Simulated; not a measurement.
Species: I2, charge 1, doublet. I2+ (parent SMILES II, doublet).
B3LYP-D3(BJ)/def2-TZVP minimum from the program:
```xyz
2

I      0.0000     0.0000    -1.3034
I      0.0000     0.0000     1.3034
```
Charge +1, spin multiplicity 2.

Total energies in def2-TZVPP, 13 correlated electrons, 18 frozen orbitals. Open shells are spin-unrestricted; no spin-orbit coupling. Cores are frozen in correlated methods (noble-gas shells, and filled d and f shells in the p block). Past Kr the def2 sets carry scalar-relativistic core potentials. Spin-orbit terms, left out, reach several kcal/mol for Br and I, and more for heavier atoms. The determinant of I2+ (parent SMILES II, doublet) is a saddle point of the SCF energy; a lower one exists, which strains HF and MP2. The spin of I2+ (parent SMILES II, doublet) was assumed. The determinant used lies slightly above the lowest one in HF energy, but below it in CCSD energy.

| method | program | energy (Eh) | minus CCSDT(Q) (mEh) |
|---|---|---|---|
| HF | unnamed code | -593.00568 | 302.87 |
| MP2 | unnamed code | -593.26508 | 43.47 |
| CCSD | unnamed code | -593.29230 | 16.25 |
| CCSD(T) | unnamed code | -593.30642 | 2.13 |
| CCSDT(Q) | unnamed code | -593.30855 | 0.00 |

Rough core times of the program's runs on a shared machine: CCSD(T) 2 min, CCSDT(Q) 20 min.
